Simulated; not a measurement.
```yaml
crystal:
  periodic: [false, false, false]
  atoms:
    - {symbol: C, position_ang: [-0.543497, 2.054350, -1.995075]}
    - {symbol: C, position_ang: [0.618153, 1.981196, 0.630749]}
    - {symbol: C, position_ang: [2.511261, 0.849944, -1.210038]}
    - {symbol: C, position_ang: [0.243772, -0.707889, -2.036428]}
    - {symbol: C, position_ang: [-1.151718, -2.644098, 0.417461]}
    - {symbol: C, position_ang: [-0.815313, -0.260318, 2.786583]}
    - {symbol: C, position_ang: [1.290135, -1.317642, 1.143735]}
    - {symbol: C, position_ang: [-2.153295, 0.043796, 0.263548]}
    - {symbol: Ir, position_ang: [0.594083, 0.877086, -0.968132]}
    - {symbol: Ir, position_ang: [-0.594424, -0.877513, 0.968574]}
    - {symbol: O, position_ang: [-1.147927, 2.792031, -2.653792]}
    - {symbol: O, position_ang: [0.653304, 2.675151, 1.557939]}
    - {symbol: O, position_ang: [3.649905, 0.900474, -1.420633]}
    - {symbol: O, position_ang: [0.053957, -1.629985, -2.711850]}
    - {symbol: O, position_ang: [-1.514194, -3.717922, 0.174767]}
    - {symbol: O, position_ang: [-0.985657, 0.026604, 3.896572]}
    - {symbol: O, position_ang: [2.402022, -1.612421, 1.282560]}
    - {symbol: O, position_ang: [-3.110578, 0.567146, -0.126548]}
basis:
  gaussian: {orbitals: def2-SVP}
total_charge: -1
magnetization: {spin_polarized: true, initial_magnetization: 1}
hamiltonian: {xc: {name: SPW92}}
scf: {lower_state_search: off}
output: {forces: true}
```

```sh
$ dft run in.yaml --threads 2 --pin off --events-out ev --progress --plain --max-ram 22528MiB --backend cuda --devices 0, --max-vram 18GiB
```

Shortened log:

```
Functional definition: SPW92
2996 factors; their error is unknown
mean field evaluation 1: about -30119.8987 eV, gradient 8.2e1 eV
mean field evaluation 2: about -29768.4855 eV, gradient 3.1e2 eV
mean field evaluation 4: about -30135.5172 eV, gradient 4.4e1 eV
mean field evaluation 8: about -30143.0677 eV, gradient 4.6e-1 eV
mean field evaluation 16: about -30142.9689 eV, gradient 7.0e-3 eV
mean field -30142.96888229 eV, -1107.7336747859 hartree, gradient 6.7e-6 eV, S^2 0.751807; 0 other end points of the search recorded, 0 dependent functions left out
reference -30142.96893332 eV, -1107.7336766612 hartree; 74, 73 occupied and 214, 215 virtual orbitals, 2996 factors
Total energy: -30142.96893332 eV, -1107.7336766612 hartree
Atom 0 at    -0.543497     2.054350    -1.995075 Å, force     0.676338    -0.695153     0.605524 eV/Å
Atom 1 at     0.618153     1.981196     0.630749 Å, force    -0.463436    -1.460643    -0.427185 eV/Å
Atom 2 at     2.511261     0.849944    -1.210038 Å, force    -1.134783     0.019280     0.141100 eV/Å
Atom 3 at     0.243772    -0.707889    -2.036428 Å, force    -0.195262     0.487613     1.503359 eV/Å
Atom 4 at    -1.151718    -2.644098     0.417461 Å, force     0.328123     1.045659     0.329817 eV/Å
Atom 5 at    -0.815313    -0.260318     2.786583 Å, force     0.129076    -0.369365    -1.074720 eV/Å
Atom 6 at     1.290135    -1.317642     1.143735 Å, force    -0.917345     0.981153    -0.855321 eV/Å
Atom 7 at    -2.153295     0.043796     0.263548 Å, force     1.576484    -0.007351    -0.220212 eV/Å
Atom 8 at     0.594083     0.877086    -0.968132 Å, force     1.087829     1.605483    -1.772731 eV/Å
Atom 9 at    -0.594424    -0.877513     0.968574 Å, force    -1.087074    -1.605736     1.771146 eV/Å
Atom 10 at    -1.147927     2.792031    -2.653792 Å, force    -0.109320     0.103005    -0.088525 eV/Å
Atom 11 at     0.653304     2.675151     1.557939 Å, force     0.236852     0.876451     0.420183 eV/Å
Atom 12 at     3.649905     0.900474    -1.420633 Å, force     0.173253    -0.008554    -0.016163 eV/Å
Atom 13 at     0.053957    -1.629985    -2.711850 Å, force     0.052940    -0.448702    -0.893331 eV/Å
Atom 14 at    -1.514194    -3.717922     0.174767 Å, force    -0.047644    -0.158003    -0.057001 eV/Å
Atom 15 at    -0.985657     0.026604     3.896572 Å, force    -0.016492     0.062836     0.161490 eV/Å
Atom 16 at     2.402022    -1.612421     1.282560 Å, force     0.704164    -0.549830     0.452929 eV/Å
Atom 17 at    -3.110578     0.567146    -0.126548 Å, force    -0.993703     0.121857     0.019641 eV/Å
Dipole moment:    -0.000115    -0.000148     0.000064 e Å
Checks for a lower state left out: stability, starts, cluster_reference, orbital_swaps, neighbouring_geometries, increment
```

Hardware: 2 threads of AMD EPYC 7R13 on a shared host and a share (18 GiB) of an NVIDIA H100 80GB HBM3. Wall time 3.2 s, peak host memory 0.89 GiB.

In the def2 sets Ir takes a core potential; there is no spin–orbit coupling. The highest occupied level of an anion often lies above zero with these methods, and sets without diffuse functions describe the outer electron poorly.

The dipole of an ion depends on the origin.
